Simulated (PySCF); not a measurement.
Substituent effects on chemical shifts

Parent skeleton `[CH2:1]1[CH2:2][SiH2:3][O:4][SiH2:5]1`; one hydrogen on atom 3 is replaced by X. Hydrogens on one atom are averaged.

Gas phase, one computed conformer, non-relativistic Hamiltonian, averaged over atoms made equivalent by symmetry, fast rotation or ring inversion. Shieldings: GIAO PBE0/pcSseg-1; GFN2-xTB structure; PySCF 2.14.

Shifts are taken against calculated references (same method and geometry level): ¹³C, ²⁹Si, ¹H vs TMS; H2O for ¹⁷O.

Parent (X = H): C1 9.1, C2 9.1, Si3 -2.8, O4 32.2, Si5 -2.8, H(C1) 1.12, H(C2) 1.12, H(Si3) 5.10, H(Si5) 5.10 ppm. Effects are Δδ = δ(X) − δ(H), positive for deshielding.

Task: Order these by the shift of O4, most shielded first.
A. X = CONMe2
B. X = C2H5
C. X = F
D. X = CH2NH2
E. X = NMe2

Result: D (+6.2 ppm), B (+14.9 ppm), A (+20.0 ppm), E (+25.2 ppm), C (+49.6 ppm).

Task: Order these by the shift of H(Si3), most shielded first.
A. X = CONMe2
B. X = CH2NH2
C. X = C2H5

Result: B (-0.21 ppm), C (-0.08 ppm), A (+0.08 ppm).

Unscaled 17O shifts of doubly bonded oxygen tend to come out too high, by tens of ppm or more. Experimental scales use liquid or dissolved standards, which lie at an offset from isolated H2O (liquid H2O: subtract about 36 ppm).

Cost: 6 timed runs behind this (PBE0/pcSseg-1 NMR shielding; inputs of 13 to 23 atoms) needed 21 to 78 s of wall time each (median 67 s), on one thread of various Arm Neoverse and Intel Xeon processors (where recorded). Some hosts were shared, so the times are rough.
